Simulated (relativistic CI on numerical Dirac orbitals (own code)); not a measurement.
**Level scheme of Bk⁸⁹⁺**

Calculated at this level of theory: Dirac-Coulomb-Breit CI, orbitals from a KLI potential per configuration, model QED (radiative potential, 1s self-energy scaled to tabulated hydrogen-like ionisation energies), unscaled Slater integrals (own radial code, finite nucleus).

Configuration list (outside the closed core 1s2): 2s2.2p4, 2s.2p5, 2p6, 2s2.2p3.3s, 2s2.2p3.3p, 2p5.3s, 2s2.2p3.3d, 2p5.3p, 2p5.3d, 2s.2p4.3s, 2s.2p4.3p, 2s.2p4.3d, 2s2.2p3.4s, 2s2.2p3.4p, 2s2.2p3.4d, 2s2.2p3.4f. Levels of other configurations are missing.

The lowest level is 2s2.2p4 3P_2, with 67 % of that term; Hund's rules for 2s2.2p4 give 3P with J = 2, in agreement.

| No. | Configuration | Term | J | E (eV) | % | Next component (%) | Landé g | Lifetime (s) |
| --- | --- | --- | --- | --- | --- | --- | --- | --- |
| 1 | 2s2.2p4 | 3P | 2 | 0.0 | 67 | 33 1D | 1.273 |  |
| 2 | 2s2.2p4 | 1S | 0 | 93.4 | 66 | 34 3P |  | 4.56e-03 |
| 3 | 2s2.2p4 | 3P | 1 | 5147.2 | 100 |  | 1.445 | 7.52e-13 |
| 4 | 2s2.2p4 | 1D | 2 | 5163.0 | 67 | 33 3P | 1.093 | 1.68e-12 |
| 5 | 2s.2p5 | 3P° | 2 | 5787.3 | 100 |  | 1.430 | 5.97e-15 |
| 6 | 2s.2p5 | 1P° | 1 | 5915.6 | 65 | 35 3P° | 1.118 | 2.47e-15 |
| 7 | 2s2.2p4 | 3P | 0 | 10374.1 | 66 | 34 1S |  | 2.53e-13 |
| 8 | 2s.2p5 | 3P° | 0 | 10961.3 | 100 |  |  | 2.97e-15 |
| 9 | 2s.2p5 | 3P° | 1 | 11005.2 | 65 | 35 1P° | 1.232 | 2.87e-15 |
| 10 | 2p6 | 1S | 0 | 11758.6 | 100 |  |  | 1.48e-15 |
| 11 | 2s2.2p3.3s | 3P° | 2 | 14663.7 | 50 | 23 5S° | 1.448 | 2.04e-15 |
| 12 | 2s2.2p3.3s | 1P° | 1 | 14677.1 | 33 | 28 3D° | 1.101 | 8.80e-16 |
| 13 | 2s2.2p3.3p | 3D | 2 | 14856.9 | 26 | 22 1D | 1.115 | 8.14e-14 |
| 14 | 2s2.2p3.3p | 3P | 1 | 14857.4 | 33 | 19 5P | 1.433 | 1.27e-13 |
| 15 | 2s2.2p3.3p | 3D | 3 | 16342.2 | 51 | 23 5P | 1.291 | 3.14e-14 |
| 16 | 2s2.2p3.3p | 3P | 1 | 16343.8 | 34 | 29 1P | 1.296 | 3.16e-14 |
| 17 | 2s2.2p3.3p | 3P | 2 | 16386.9 | 46 | 22 1D | 1.289 | 3.20e-14 |
| 18 | 2s2.2p3.3p | 3P | 0 | 16427.1 | 68 | 32 1S |  | 2.23e-14 |
| 19 | 2s2.2p3.3d | 3D° | 2 | 16508.8 | 33 | 29 3F° | 1.015 | 1.84e-15 |
| 20 | 2s2.2p3.3d | 3F° | 3 | 16518.5 | 27 | 23 1F° | 1.031 | 4.74e-15 |
| 21 | 2s2.2p3.3d | 3D° | 1 | 16525.5 | 37 | 27 3P° | 1.034 | 7.62e-16 |
| 22 | 2s2.2p3.3d | 3P° | 0 | 16536.0 | 66 | 23 5D° |  | 5.40e-14 |
| 23 | 2s2.2p3.3d | 3F° | 4 | 16837.7 | 52 | 23 5D° | 1.213 | 7.83e-13 |
| 24 | 2s2.2p3.3d | 3D° | 2 | 16854.8 | 34 | 29 3P° | 1.192 | 3.12e-16 |
| 25 | 2s2.2p3.3d | 3D° | 3 | 16874.5 | 49 | 21 1F° | 1.196 | 1.38e-16 |
| 26 | 2s2.2p3.3d | 1P° | 1 | 16895.7 | 31 | 30 3D° | 1.092 | 2.03e-16 |
| 27 | 2s2.2p3.3s | 5S° | 2 | 19798.3 | 54 | 36 3D° | 1.553 | 4.02e-15 |
| 28 | 2s2.2p3.3s | 3S° | 1 | 19816.1 | 56 | 44 3D° | 1.271 | 8.67e-16 |
| 29 | 2s2.2p3.3s | 3D° | 3 | 19819.1 | 100 |  | 1.269 | 3.05e-15 |
| 30 | 2s2.2p3.3s | 1D° | 2 | 19833.8 | 68 | 31 3D° | 0.986 | 9.34e-16 |
| 31 | 2s2.2p3.3s | 3P° | 0 | 19909.0 | 100 |  |  | 2.01e-15 |
| 32 | 2s2.2p3.3s | 3P° | 1 | 19912.0 | 67 | 33 1P° | 1.267 | 1.52e-15 |
| 33 | 2s2.2p3.3p | 5P | 1 | 19983.8 | 46 | 22 3D | 1.606 | 1.88e-13 |
| 34 | 2s2.2p3.3p | 3F | 2 | 19990.3 | 33 | 28 3P | 1.163 | 1.29e-13 |
| 35 | 2s2.2p3.3p | 3F | 3 | 20002.6 | 44 | 33 1F | 1.047 | 1.02e-13 |
| 36 | 2s2.2p3.3p | 3P | 2 | 20080.1 | 49 | 22 1D | 1.267 | 7.07e-14 |
| 37 | 2s2.2p3.3p | 3D | 1 | 20089.0 | 74 | 22 1P | 0.600 | 1.20e-13 |
| 38 | 2s2.2p3.3p | 3P | 0 | 20173.0 | 66 | 34 1S |  | 7.27e-14 |
| 39 | 2s.2p4.3s | 5P | 3 | 20354.0 | 68 | 32 3D | 1.495 | 4.59e-15 |
| 40 | 2s.2p4.3s | 3P | 2 | 20402.4 | 57 | 19 3D | 1.329 | 9.63e-16 |
| 41 | 2s.2p4.3s | 3S | 1 | 20520.9 | 66 | 20 5P | 1.941 | 1.48e-15 |
| 42 | 2s.2p4.3s | 1P | 1 | 20533.0 | 35 | 34 3D | 0.938 | 7.43e-16 |
| 43 | 2s.2p4.3s | 3P | 2 | 20546.7 | 59 | 20 1D | 1.327 | 2.02e-15 |
| 44 | 2s.2p4.3p | 3D° | 3 | 20555.5 | 41 | 23 5D° | 1.274 | 5.52e-16 |
| 45 | 2s.2p4.3p | 5P° | 2 | 20558.0 | 29 | 26 3P° | 1.533 | 1.28e-15 |
| 46 | 2s.2p4.3s | 1S | 0 | 20583.0 | 66 | 34 3P |  | 1.54e-15 |
| 47 | 2s.2p4.3p | 3P° | 1 | 20715.9 | 50 | 24 1P° | 1.276 | 5.13e-16 |
| 48 | 2s.2p4.3p | 3P° | 1 | 20718.4 | 33 | 22 3D° | 1.272 | 4.67e-16 |
| 49 | 2s.2p4.3p | 3D° | 2 | 20719.2 | 31 | 25 3F° | 1.014 | 7.12e-16 |
| 50 | 2s.2p4.3p | 3P° | 0 | 20719.2 | 77 | 19 5D° |  | 5.33e-15 |
| 51 | 2s2.2p3.4s | 3P° | 2 | 21392.3 | 49 | 23 5S° | 1.451 | 1.97e-15 |
| 52 | 2s2.2p3.4s | 1P° | 1 | 21397.2 | 33 | 28 3D° | 1.098 | 1.31e-15 |
| 53 | 2s2.2p3.4p | 3D | 2 | 21470.6 | 26 | 22 1D | 1.120 | 2.65e-15 |
| 54 | 2s2.2p3.4p | 3P | 1 | 21471.0 | 33 | 19 5P | 1.428 | 2.71e-15 |
| 55 | 2s2.2p3.3p | 5P | 3 | 21478.5 | 55 | 23 3F | 1.354 | 2.95e-14 |
| 56 | 2s2.2p3.3p | 3P | 0 | 21480.0 | 100 |  |  | 2.73e-14 |
| 57 | 2s2.2p3.3p | 3P | 2 | 21482.0 | 40 | 30 3D | 1.400 | 2.83e-14 |
| 58 | 2s2.2p3.3p | 1P | 1 | 21495.2 | 54 | 25 3D | 0.914 | 2.84e-14 |
| 59 | 2s2.2p3.3p | 3F | 4 | 21496.9 | 100 |  | 1.196 | 2.74e-14 |
| 60 | 2s2.2p3.3p | 3D | 3 | 21498.5 | 72 | 25 1F | 1.184 | 2.96e-14 |
| 61 | 2s2.2p3.3p | 3P | 1 | 21560.7 | 79 | 9 1P | 1.442 | 2.16e-14 |
| 62 | 2s2.2p3.3p | 1D | 2 | 21570.6 | 51 | 31 3P | 1.106 | 2.15e-14 |
| 63 | 2s2.2p3.3p | 3P | 1 | 21606.0 | 52 | 27 3S | 1.486 | 3.23e-14 |
| 64 | 2s2.2p3.3p | 3D | 2 | 21606.0 | 42 | 37 1D | 1.117 | 2.74e-14 |
| 65 | 2s2.2p3.3d | 5D° | 1 | 21658.6 | 48 | 37 3D° | 1.028 | 1.27e-15 |
| 66 | 2s2.2p3.3d | 3F° | 2 | 21658.8 | 41 | 35 5D° | 1.023 | 1.62e-15 |
| 67 | 2s2.2p3.3d | 5D° | 0 | 21661.6 | 55 | 25 3P° |  | 7.23e-16 |
| 68 | 2s2.2p3.3d | 3G° | 3 | 21662.2 | 43 | 27 3D° | 1.035 | 8.97e-16 |
| 69 | 2s2.2p3.3d | 3G° | 4 | 21671.8 | 50 | 39 1G° | 0.997 | 5.45e-14 |
| 70 | 2s2.2p3.3d | 3F° | 3 | 21692.5 | 39 | 28 1F° | 1.095 | 1.85e-16 |

Energies count from the lowest computed level; ° marks odd parity; lifetimes are radiative, by E1, M1, E2, M2 decay to levels of this space only.

The mean weight of the leading LS term, summed over parents, in these 70 levels is 56 %, and that of the leading jj configuration (from the same eigenvectors) 100 %, so jj coupling describes them better and the LS labels are nominal.

At this charge energies of transitions that change n are usually good to better than 1 %, and those within a shell (Δn = 0) to a few per cent.

LS names give the leading component of a level, which can be under half, so a name can repeat, a term be missing and a line seem to break the LS rules.

The run behind this took 0.95 s (wall time) on one thread (processor not recorded).
